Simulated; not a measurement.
Born–Oppenheimer molecular dynamics of GaH6N (8 atoms, charge 0, multiplicity 1). It starts at the highest image of a converged band. Of that band: Neighbouring images differ by up to 1.4 eV, so the band resolves the path poorly. A vibrational analysis at the climbing image gives one clearly imaginary mode, 1215i cm⁻¹: a first-order saddle point.

Method: RKS PBE0-D4/def2-SVP.

```yaml
ensemble: NVE (velocity Verlet)
time_step: 0.5 fs
steps_asked: 200
starting_velocities_drawn_for: 100 K
seed: 4076
```

Frames 0.5 fs apart, positions in Å, forces in eV/Å.

Velocities at 40 fs (Å/ps):

```
Ga -0.06 -2.58 0.54
H -5.88 48.24 35.95
H 11.33 9.35 19.35
H 0.04 -10.39 14.52
N 0.93 3.58 -11.52
H 0.83 8.93 2.72
H 1.07 0.67 3.37
H -16.04 72.06 46.81
```

```xyz
8
Properties=species:S:1:pos:R:3:forces:R:3 time_fs=40 energy_less_start_eV=-0.697 T=998
Ga 0.070 -0.401 -0.071 -0.59 1.50 -0.40
H -0.456 1.281 2.602 0.01 -0.85 0.04
H 1.321 0.504 -0.089 0.42 0.03 -0.04
H -1.311 0.230 -0.525 0.11 -0.29 0.03
N 0.139 -2.010 0.655 -0.11 -1.33 0.23
H -0.626 -2.677 0.591 0.07 0.12 0.07
H 1.011 -2.500 0.804 0.10 -0.01 0.12
H -0.451 0.496 2.665 -0.01 0.83 -0.04
8
Properties=species:S:1:pos:R:3:forces:R:3 time_fs=40.5 energy_less_start_eV=-0.703 T=1006
Ga 0.070 -0.402 -0.071 -0.45 1.68 -0.42
H -0.459 1.304 2.620 0.00 -0.44 0.01
H 1.327 0.509 -0.079 0.31 -0.04 -0.05
H -1.311 0.224 -0.517 0.08 -0.27 0.00
N 0.139 -2.008 0.649 0.06 -1.45 0.31
H -0.625 -2.672 0.593 -0.01 0.05 0.06
H 1.012 -2.499 0.806 0.02 0.04 0.10
H -0.459 0.533 2.689 0.00 0.42 -0.01
8
Properties=species:S:1:pos:R:3:forces:R:3 time_fs=41 energy_less_start_eV=-0.702 T=1004
Ga 0.070 -0.403 -0.071 -0.31 1.86 -0.43
H -0.462 1.326 2.638 0.00 0.08 -0.04
H 1.334 0.513 -0.070 0.20 -0.11 -0.06
H -1.311 0.218 -0.510 0.04 -0.23 -0.02
N 0.140 -2.006 0.644 0.24 -1.55 0.38
H -0.625 -2.667 0.594 -0.10 -0.03 0.05
H 1.013 -2.499 0.808 -0.06 0.08 0.09
H -0.467 0.571 2.712 0.00 -0.10 0.03
8
Properties=species:S:1:pos:R:3:forces:R:3 time_fs=41.5 energy_less_start_eV=-0.690 T=990
Ga 0.070 -0.405 -0.070 -0.16 2.02 -0.45
H -0.465 1.349 2.656 0.01 0.64 -0.10
H 1.341 0.518 -0.061 0.08 -0.19 -0.07
H -1.310 0.211 -0.503 -0.01 -0.20 -0.05
N 0.140 -2.005 0.638 0.40 -1.63 0.46
H -0.625 -2.663 0.596 -0.18 -0.11 0.04
H 1.013 -2.498 0.810 -0.13 0.12 0.07
H -0.475 0.609 2.735 -0.01 -0.65 0.09
8
Properties=species:S:1:pos:R:3:forces:R:3 time_fs=42 energy_less_start_eV=-0.673 T=967
Ga 0.070 -0.406 -0.070 -0.02 2.18 -0.45
H -0.468 1.372 2.674 0.03 1.11 -0.16
H 1.349 0.522 -0.051 -0.02 -0.26 -0.08
H -1.310 0.204 -0.496 -0.06 -0.16 -0.08
N 0.141 -2.004 0.632 0.52 -1.71 0.52
H -0.625 -2.658 0.598 -0.24 -0.17 0.03
H 1.013 -2.498 0.812 -0.18 0.14 0.06
H -0.483 0.645 2.759 -0.03 -1.12 0.15
8
Properties=species:S:1:pos:R:3:forces:R:3 time_fs=42.5 energy_less_start_eV=-0.656 T=947
Ga 0.070 -0.407 -0.070 0.12 2.31 -0.45
H -0.471 1.399 2.691 0.04 1.37 -0.20
H 1.356 0.525 -0.042 -0.12 -0.32 -0.09
H -1.310 0.196 -0.489 -0.11 -0.12 -0.10
N 0.141 -2.004 0.627 0.60 -1.78 0.58
H -0.626 -2.654 0.600 -0.29 -0.22 0.03
H 1.013 -2.496 0.815 -0.20 0.15 0.05
H -0.492 0.679 2.783 -0.04 -1.38 0.19
8
Properties=species:S:1:pos:R:3:forces:R:3 time_fs=43 energy_less_start_eV=-0.648 T=937
Ga 0.069 -0.407 -0.070 0.24 2.43 -0.45
H -0.473 1.429 2.708 0.05 1.34 -0.21
H 1.363 0.527 -0.034 -0.22 -0.37 -0.11
H -1.310 0.189 -0.482 -0.15 -0.08 -0.13
N 0.142 -2.003 0.622 0.62 -1.85 0.62
H -0.627 -2.651 0.601 -0.30 -0.24 0.03
H 1.013 -2.495 0.818 -0.19 0.13 0.05
H -0.500 0.709 2.808 -0.05 -1.35 0.20
8
Properties=species:S:1:pos:R:3:forces:R:3 time_fs=43.5 energy_less_start_eV=-0.649 T=937
Ga 0.069 -0.408 -0.070 0.36 2.53 -0.44
H -0.476 1.461 2.724 0.05 1.02 -0.18
H 1.370 0.529 -0.025 -0.29 -0.42 -0.12
H -1.310 0.180 -0.476 -0.20 -0.05 -0.15
N 0.143 -2.004 0.616 0.57 -1.92 0.65
H -0.629 -2.648 0.604 -0.28 -0.23 0.03
H 1.012 -2.493 0.821 -0.16 0.10 0.05
H -0.508 0.736 2.832 -0.05 -1.04 0.17
8
Properties=species:S:1:pos:R:3:forces:R:3 time_fs=44 energy_less_start_eV=-0.651 T=939
Ga 0.069 -0.409 -0.069 0.45 2.61 -0.43
H -0.478 1.497 2.740 0.03 0.53 -0.11
H 1.376 0.530 -0.017 -0.36 -0.45 -0.13
H -1.311 0.172 -0.470 -0.24 -0.01 -0.17
N 0.144 -2.004 0.611 0.47 -1.99 0.66
H -0.632 -2.646 0.606 -0.22 -0.20 0.03
H 1.010 -2.491 0.824 -0.10 0.06 0.06
H -0.517 0.761 2.858 -0.03 -0.54 0.10
8
Properties=species:S:1:pos:R:3:forces:R:3 time_fs=44.5 energy_less_start_eV=-0.648 T=935
Ga 0.069 -0.410 -0.069 0.52 2.67 -0.42
H -0.481 1.533 2.756 0.00 -0.03 -0.02
H 1.381 0.529 -0.009 -0.41 -0.48 -0.15
H -1.312 0.164 -0.464 -0.27 0.02 -0.19
N 0.145 -2.005 0.606 0.33 -2.04 0.67
H -0.635 -2.644 0.608 -0.14 -0.16 0.03
H 1.008 -2.488 0.827 -0.03 0.00 0.08
H -0.525 0.784 2.883 0.00 0.01 0.01
8
Properties=species:S:1:pos:R:3:forces:R:3 time_fs=45 energy_less_start_eV=-0.638 T=923
Ga 0.069 -0.410 -0.069 0.58 2.71 -0.41
H -0.483 1.570 2.772 -0.03 -0.53 0.07
H 1.385 0.528 -0.002 -0.45 -0.49 -0.16
H -1.314 0.156 -0.459 -0.29 0.04 -0.21
N 0.146 -2.006 0.601 0.17 -2.09 0.67
H -0.639 -2.643 0.610 -0.05 -0.10 0.03
H 1.006 -2.486 0.830 0.05 -0.06 0.10
H -0.534 0.807 2.909 0.03 0.51 -0.08
8
Properties=species:S:1:pos:R:3:forces:R:3 time_fs=45.5 energy_less_start_eV=-0.625 T=906
Ga 0.069 -0.411 -0.069 0.60 2.73 -0.39
H -0.486 1.605 2.787 -0.06 -0.91 0.15
H 1.389 0.525 0.006 -0.47 -0.49 -0.17
H -1.317 0.148 -0.454 -0.30 0.06 -0.22
N 0.147 -2.007 0.597 0.00 -2.12 0.66
H -0.643 -2.641 0.612 0.05 -0.04 0.02
H 1.005 -2.484 0.834 0.13 -0.12 0.12
H -0.542 0.832 2.934 0.06 0.89 -0.16
```

Of the whole run (100 fs, mean temperature of the second half 916 K): The conserved energy stayed within 0.094 meV per atom of its start (net change 0.038 meV per atom), so the integration is sound. The kinetic energy rose, since the run started high on the potential surface and went downhill. It ends in pieces (GaH4N + H2), so much of that is their flight and rotation, not heat. A run of 0.1 ps of so small a system gives no equilibrium averages. The orbitals stay closed-shell, which can raise the energy where a bond breaks towards radicals; this wasn't checked here.

Time of the run: 7.1 min on 1 thread of Arm Neoverse V2, on a shared host, peak memory 0.16 GiB.
